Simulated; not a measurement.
Reaction (ligand exchange at a B–C bond): `B[CH]([GaH2])CO` + `CNCN` → `BN(C)CN` + `OC[CH2][GaH2]`

Program: an electronic-structure code. Geometries: PBE0-D4/def2-TZVP. ΔE: electronic, gas phase. CBS: MP2 limit from def2 TZ/QZ plus the TZ coupled-cluster correction, frozen cores. Functionals use def2-TZVPP. B3LYP here is the variant with VWN-RPA as its local correlation; programs differ in this. For Ga outer-core shells are correlated without core-valence functions, which leaves a few kJ/mol of doubt a bond. Scalar relativity is left out up to krypton. Each species was taken in one conformer, which may not be the lowest. Close contacts that the SMILES don't draw, and that count in the energies: O···Ga 2.13 Å in `B[CH]([GaH2])CO`; Ga···O 2.21 Å in `OC[CH2][GaH2]`.

| level | ΔE (kJ/mol) | difference from CCSD(T)/CBS |
| --- | --- | --- |
| PBE-D4 | -92.7 | 1.7 |
| r2SCAN-D4 | -93.8 | 0.6 |
| PBE0-D4 | -92.6 | 1.8 |
| B3LYP-D4 | -97.4 | -3.0 |
| ωB97X-V | -96.3 | -1.9 |
| ωB97M-V | -95.4 | -1.0 |
| B2PLYP | -98.1 | -3.7 |
| PBE | -93.6 | 0.8 |
| r2SCAN | -93.9 | 0.5 |
| PBE0 | -93.4 | 1.0 |
| B3LYP | -99.0 | -4.6 |
| HF/def2-TZVPP | -98.5 | -4.1 |
| MP2/def2-TZVPP | -94.2 | 0.2 |
| SCS-MP2/def2-TZVPP | -95.9 | -1.5 |
| CCSD/def2-TZVPP | -95.9 | -1.5 |
| CCSD(T)/def2-TZVPP | -95.4 | -1.0 |
| HF/def2-QZVPP | -98.4 | -4.0 |
| MP2/def2-QZVPP | -93.6 | 0.8 |
| SCS-MP2/def2-QZVPP | -95.5 | -1.1 |
| HF/CBS(def2) | -98.4 | -4.0 |
| MP2/CBS(def2) | -93.3 | 1.1 |
| CCSD/CBS(def2) | -95.0 | -0.6 |
| CCSD(T)/CBS | -94.4 | 0 |

Largest T1 diagnostic among the species: 0.012.

In def2-TZVPP, CCSD(T) changes the Hartree–Fock value by +3.1 kJ/mol (the triples alone add +0.5 kJ/mol) and MP2 changes it by +4.3 kJ/mol.

CCSD(T)/CBS has its own doubt, a few kJ/mol and more with outer-core shells, so smaller differences from it don't rank the levels.

Wall times of runs on species here (11 to 14 atoms): PBE0-D4/def2-TZVPP single point (4 runs), 1.2 to 3.7 s each on 2 to 4 threads, plus one NVIDIA H100 GPU for one of the runs; PBE0-D4/def2-TZVP vibrational analysis (2 runs), 1.8 to 2.9 min each on 2 to 4 threads. They ran on various AMD EPYC, Arm Neoverse and Intel Xeon processors. The hosts and some GPUs were shared, and the program was a development build.
